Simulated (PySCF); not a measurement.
Zero-point energy (kcal/mol) of eight boron compounds: PBE-D3(BJ) beside PBE0-D3(BJ), computed with PySCF for isolated molecules in the bases named; differences from unrounded values. The eight are the first of their class met in an unordered collection, after screening for sound electronic states; none was chosen by its value. Each level has its own optimised geometry.

```tsv
molecule	basis	PBE0-D3(BJ)	PBE-D3(BJ)	difference
C2H4BF2N, SMILES C(/F)=C/B(F)N	def2-SVP	44.04	(withheld)	(withheld)
C2H6BClO, SMILES CCB(O)Cl	def2-SVP	54.18	(withheld)	(withheld)
B(F)(OH)(OEt) (C₂H₆BFO₂), SMILES B(F)(OCC)O	def2-SVP	59.10	57.06	-2.04
B(Cl)(Me)(NCO) (C2H3BClNO), SMILES O=C=NB(Cl)C	def2-SVP	35.20	(withheld)	(withheld)
B(H)(F)2(HOMe) (CH₅BF₂O), SMILES OC.FBF (of its parts, which are bonded in the computed structure), neutral, multiplicity 1	def2-SVP	46.30	44.62	-1.69
B(H)2(Me)(HOMe) (C2H9BO), SMILES BC.CO (of its parts, which are bonded in the computed structure), neutral, multiplicity 1	def2-SVP	71.02	68.69	-2.33
CH6BNO2, SMILES COB(N)O	def2-SVP	55.76	53.74	-2.02
B(Cl)(vinyl)(NH2) (C₂H₅BClN), SMILES C=CB(N)Cl	def2-SVP	47.43	45.85	-1.57
```

Question: What belongs in the gaps? (An estimate is asked for; the answer gives what the named calculation found.)

Answer: 
- C2H6BClO, SMILES CCB(O)Cl, PBE-D3(BJ): 52.45
- C2H6BClO, SMILES CCB(O)Cl, difference: -1.73
- B(Cl)(Me)(NCO) (C2H3BClNO), SMILES O=C=NB(Cl)C, PBE-D3(BJ): 34.00
- B(Cl)(Me)(NCO) (C2H3BClNO), SMILES O=C=NB(Cl)C, difference: -1.20
- C2H4BF2N, SMILES C(/F)=C/B(F)N, PBE-D3(BJ): 42.48
- C2H4BF2N, SMILES C(/F)=C/B(F)N, difference: -1.56

PBE-D3(BJ) lies below PBE0-D3(BJ) in 8 and above it in 0 of the eight; the mean signed difference is -1.77 and the largest -2.33 kcal/mol.
